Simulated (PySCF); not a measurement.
MF₃ across the sixth-period p block

Level: PBE0, basis family def2-TZVP, scalar-relativistic core potentials from Rb on and no relativity for lighter atoms.

Each entry is the lowest minimum that a search over a few typed start shapes (and spin states, where more than one is plausible) found, or that minimum re-optimised at the stated level; isomers with ligand–ligand bonds, or fragments after loss of a ligand pair, can lie lower. Open shells are unrestricted; no spin–orbit coupling; PySCF with density fitting.

```
molecule  2S+1  point group  mean bond to the central atom (Å)  gap (eV)  lowest ω (cm⁻¹)  polar-tensor charge of the central atom  dipole (D)
    TlF₃     1          D3h                              1.993      6.34               71                                     1.93        0.00
    BiF₃     1          C3v                              1.987      8.40              172                                     1.98        5.07
    AtF₃     ?            ?                                  ?         ?                ?                                        ?           ?
```

**Question.** Fill in the row of AtF₃.

**Answer.** 2S+1: 1; point group: C2v; mean bond to the central atom (Å): 2.006; gap (eV): 4.40; lowest ω (cm⁻¹): 123; polar-tensor charge of the central atom: 1.91; dipole (D): 2.79.

Spin–orbit coupling can matter for TlF₃, BiF₃, AtF₃.

Left out of the table are members whose search was unfinished or whose lowest solution was spin-contaminated, unstable, very soft or bonded differently.

Time and hardware: 3 timed runs behind this (inputs of 4 atoms) needed 21 s to 1.8 min of wall time each, on 4 threads (processor not recorded).
